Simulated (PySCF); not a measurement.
C₂H₇AlCl₂O₂, singlet, at a GFN2-xTB geometry (such geometries of metal compounds can be far from the true shape), atoms displaced at random by about 0.03 Å a coordinate; PySCF with TPSS/STO-3G, gradient by finite differences.

The PySCF input:
```python
from pyscf import gto, scf, dft

mol = gto.Mole()
mol.atom = '''
    Al   -0.02497654    0.63197535    0.01298209
    Cl    1.93850365    0.73998912   -0.09826348
    Cl   -0.96873234    0.59916165    1.91971256
    O    -0.87485581    1.46526382   -1.27270422
    H    -1.35976090    2.00097115   -1.72375240
    C    -0.02729718   -1.52419373   -1.90991101
    O    -0.39841260   -1.19647922   -0.56691876
    C    -0.81566817   -2.30196829    0.19828993
    H    -0.81454587   -1.93003783   -2.47593823
    H     0.32534221   -0.57318773   -2.37660647
    H     0.86901728   -2.17667051   -1.86660750
    H    -0.03382512   -3.02425124    0.31187721
    H    -1.67008105   -2.86132232   -0.30831220
    H    -1.01916331   -1.99540729    1.12852299
'''
mol.basis = 'sto-3g'
mol.verbose = 4
mol.build()

mf = dft.RKS(mol)
mf.xc = 'tpss'
mf.conv_tol = 1e-11
mf.kernel()
scan, done = mf.as_scanner(), []
scan.scf_summary = {}
def energy(d):
    c = mol.atom_coords()
    c[2, 0] += d
    e = scan(mol.set_geom_(c, unit='Bohr', inplace=False))
    done.append(scan.converged)
    return e
h = 1e-3
fd = (energy(h) - energy(-h)) / (2 * h)
print('dE/dx =', fd)
```

What the program printed (banner, timings and long lists left out):

```
PySCF version 2.14.0

[INPUT] verbose = 4
[INPUT] num. atoms = 14
[INPUT] num. electrons = 82
[INPUT] charge = 0
[INPUT] spin (= nelec alpha-beta = 2S) = 0
[INPUT] symmetry False subgroup None
[INPUT] Mole.unit = angstrom
[INPUT] Symbol           X                Y                Z      unit          X                Y                Z       unit  Magmom
[...]
nuclear repulsion = 564.151716626304
number of shells = 34
number of NR pGTOs = 162
number of NR cGTOs = 54
basis = sto-3g
ecp = {}

******** <class 'pyscf.dft.rks.RKS'> ********
method = RKS
initial guess = minao
damping factor = 0
level_shift factor = 0
DIIS = <class 'pyscf.scf.diis.CDIIS'>
diis_start_cycle = 1
diis_space = 8
diis_damp = 0
SCF conv_tol = 1e-11
SCF conv_tol_grad = None
SCF max_cycles = 50
direct_scf = True
direct_scf_tol = 1e-13
XC library pyscf.dft.libxc version 7.1.2
    S. Lehtola, C. Steigemann, M. J. T. Oliveira, and M. A. L. Marques,  SoftwareX 7, 1–5 (2018)
XC functionals = tpss
    J. Tao, J. P. Perdew, V. N. Staroverov, and G. E. Scuseria,  Phys. Rev. Lett. 91, 146401 (2003)
    J. P. Perdew, J. Tao, V. N. Staroverov, and G. E. Scuseria,  J. Chem. Phys. 120, 6898 (2004)
    J. Tao, J. P. Perdew, V. N. Staroverov, and G. E. Scuseria,  Phys. Rev. Lett. 91, 146401 (2003)
    J. P. Perdew, J. Tao, V. N. Staroverov, and G. E. Scuseria,  J. Chem. Phys. 120, 6898 (2004)
radial grids:
    Treutler-Ahlrichs [JCP 102, 346 (1995); DOI:10.1063/1.469408] (M4) radial grids

becke partition: Becke, JCP 88, 2547 (1988); DOI:10.1063/1.454033
pruning grids: <function nwchem_prune>
grids dens level: 3
symmetrized grids: False
atomic radii adjust function: <function treutler_atomic_radii_adjust>
small_rho_cutoff = 0
Set gradient conv threshold to 3.16228e-06
Initial guess from minao.
tot grids = 182000
init E= -1378.02228507324
[...]
cycle= 1 E= -1377.74872284892  delta_E= 0.274  |g|= 0.763  |ddm|=  4.4
[...]
cycle= 2 E= -1375.34894306917  delta_E=  2.4  |g|=  2.9  |ddm|= 5.46
[...]
cycle= 3 E= -1377.90561893112  delta_E= -2.56  |g|= 0.406  |ddm|= 5.13
[...]
cycle= 4 E= -1377.95450760524  delta_E= -0.0489  |g|= 0.128  |ddm|= 0.772
[...]
cycle= 5 E= -1377.95888082275  delta_E= -0.00437  |g|= 0.0352  |ddm|= 0.187
[...]
cycle= 6 E= -1377.95931745536  delta_E= -0.000437  |g|= 0.00381  |ddm|= 0.0613
[...]
cycle= 7 E= -1377.95932370027  delta_E= -6.24e-06  |g|= 0.000337  |ddm|= 0.00841
[...]
cycle= 8 E= -1377.95932374762  delta_E= -4.74e-08  |g|= 6.48e-05  |ddm|= 0.000743
[...]
cycle= 9 E= -1377.95932374888  delta_E= -1.26e-09  |g|= 2.36e-05  |ddm|= 0.000123
[...]
cycle= 10 E= -1377.95932374909  delta_E= -2.1e-10  |g|= 2.04e-06  |ddm|= 4.6e-05
[...]
cycle= 11 E= -1377.95932374909  delta_E= -1.82e-12  |g|= 4.13e-07  |ddm|= 4.48e-06
[...]
Extra cycle  E= -1377.95932374909  delta_E= 3.18e-12  |g|= 3.84e-07  |ddm|= 1.44e-06
converged SCF energy = -1377.95932374909
Create scanner for <class 'pyscf.dft.rks.RKS'>

WARN: Mole.unit (angstrom) is changed to Bohr

New geometry
   1 Al    -0.024976540000   0.631975350000   0.012982090000 AA   -0.047198820139   1.194260328976   0.024532594624 Bohr
   2 Cl     1.938503650000   0.739989120000  -0.098263480000 AA    3.663240989970   1.398376771958  -0.185691065247 Bohr
   3 Cl    -0.968203162789   0.599161650000   1.919712560000 AA   -1.829638810609   1.132251422843   3.627730976288 Bohr
   4 O     -0.874855810000   1.465263820000  -1.272704220000 AA   -1.653237879385   2.768947320034  -2.405062413378 Bohr
   5 H     -1.359760900000   2.000971150000  -1.723752400000 AA   -2.569575695892   3.781287456656  -3.257419942562 Bohr
   6 C     -0.027297180000  -1.524193730000  -1.909911010000 AA   -0.051584194173  -2.880308710479  -3.609208731191 Bohr
   7 O     -0.398412600000  -1.196479220000  -0.566918760000 AA   -0.752890698576  -2.261018039533  -1.071321191278 Bohr
   8 C     -0.815668170000  -2.301968290000   0.198289930000 AA   -1.541389449825  -4.350089615533   0.374713660959 Bohr
[...]
[...]
cycle= 4 E= -1377.95932807534  delta_E= -4.34e-11  |g|= 1.74e-06  |ddm|= 2.52e-05
[...]
cycle= 5 E= -1377.95932807534  delta_E= 2.27e-13  |g|= 3.59e-07  |ddm|= 3.46e-06
[...]
Extra cycle  E= -1377.95932807533  delta_E= 4.55e-12  |g|= 4.3e-07  |ddm|= 1.08e-06
converged SCF energy = -1377.95932807533

WARN: Mole.unit (angstrom) is changed to Bohr

New geometry
   1 Al    -0.024976540000   0.631975350000   0.012982090000 AA   -0.047198820139   1.194260328976   0.024532594624 Bohr
   2 Cl     1.938503650000   0.739989120000  -0.098263480000 AA    3.663240989970   1.398376771958  -0.185691065247 Bohr
   3 Cl    -0.969261517211   0.599161650000   1.919712560000 AA   -1.831638810609   1.132251422843   3.627730976288 Bohr
   4 O     -0.874855810000   1.465263820000  -1.272704220000 AA   -1.653237879385   2.768947320034  -2.405062413378 Bohr
   5 H     -1.359760900000   2.000971150000  -1.723752400000 AA   -2.569575695892   3.781287456656  -3.257419942562 Bohr
   6 C     -0.027297180000  -1.524193730000  -1.909911010000 AA   -0.051584194173  -2.880308710479  -3.609208731191 Bohr
   7 O     -0.398412600000  -1.196479220000  -0.566918760000 AA   -0.752890698576  -2.261018039533  -1.071321191278 Bohr
   8 C     -0.815668170000  -2.301968290000   0.198289930000 AA   -1.541389449825  -4.350089615533   0.374713660959 Bohr
   9 H     -0.814545870000  -1.930037830000  -2.475938230000 AA   -1.539268610196  -3.647242908750  -4.678845156040 Bohr
  10 H      0.325342210000  -0.573187730000  -2.376606470000 AA    0.614807673661  -1.083167827661  -4.491135334169 Bohr
  11 H      0.869017280000  -2.176670510000  -1.866607500000 AA    1.642204656714  -4.113311127317  -3.527376957059 Bohr
  12 H     -0.033825120000  -3.024251240000   0.311877210000 AA   -0.063920212931  -5.715006575476   0.589362511393 Bohr
  13 H     -1.670081050000  -2.861322320000  -0.308312200000 AA   -3.155995790326  -5.407115538905  -0.582625618862 Bohr
  14 H     -1.019163310000  -1.995407290000   1.128522990000 AA   -1.925939532105  -3.770773285061   2.132599376375 Bohr

******** <class 'pyscf.scf.hf.RKS_Scanner'> ********
method = RKS_Scanner
initial guess = minao
damping factor = 0
level_shift factor = 0
DIIS = <class 'pyscf.scf.diis.CDIIS'>
diis_start_cycle = 1
diis_space = 8
diis_damp = 0
SCF conv_tol = 1e-11
SCF conv_tol_grad = None
SCF max_cycles = 50
direct_scf = True
direct_scf_tol = 1e-13
XC library pyscf.dft.libxc version 7.1.2
    S. Lehtola, C. Steigemann, M. J. T. Oliveira, and M. A. L. Marques,  SoftwareX 7, 1–5 (2018)
XC functionals = tpss
    J. Tao, J. P. Perdew, V. N. Staroverov, and G. E. Scuseria,  Phys. Rev. Lett. 91, 146401 (2003)
    J. P. Perdew, J. Tao, V. N. Staroverov, and G. E. Scuseria,  J. Chem. Phys. 120, 6898 (2004)
    J. Tao, J. P. Perdew, V. N. Staroverov, and G. E. Scuseria,  Phys. Rev. Lett. 91, 146401 (2003)
    J. P. Perdew, J. Tao, V. N. Staroverov, and G. E. Scuseria,  J. Chem. Phys. 120, 6898 (2004)
radial grids:
    Treutler-Ahlrichs [JCP 102, 346 (1995); DOI:10.1063/1.469408] (M4) radial grids

becke partition: Becke, JCP 88, 2547 (1988); DOI:10.1063/1.454033
pruning grids: <function nwchem_prune>
grids dens level: 3
symmetrized grids: False
atomic radii adjust function: <function treutler_atomic_radii_adjust>
small_rho_cutoff = 0
Set gradient conv threshold to 3.16228e-06
tot grids = 182000
init E= -1377.95931629162
[...]
cycle= 1 E= -1377.9593193712  delta_E= -3.08e-06  |g|= 0.000109  |ddm|= 0.00119
[...]
cycle= 2 E= -1377.9593193707  delta_E= 5e-10  |g|= 0.000131  |ddm|= 0.000535
[...]
cycle= 3 E= -1377.95931937727  delta_E= -6.56e-09  |g|= 2.1e-05  |ddm|= 0.000271
[...]
cycle= 4 E= -1377.95931937744  delta_E= -1.72e-10  |g|= 3.51e-06  |ddm|= 5.03e-05
[...]
cycle= 5 E= -1377.95931937744  delta_E= -3.18e-12  |g|= 7.29e-07  |ddm|= 6.93e-06
[...]
Extra cycle  E= -1377.95931937744  delta_E= 1.36e-12  |g|= 8.72e-07  |ddm|= 2.19e-06
converged SCF energy = -1377.95931937744
dE/dx = -0.004348945935817028
```
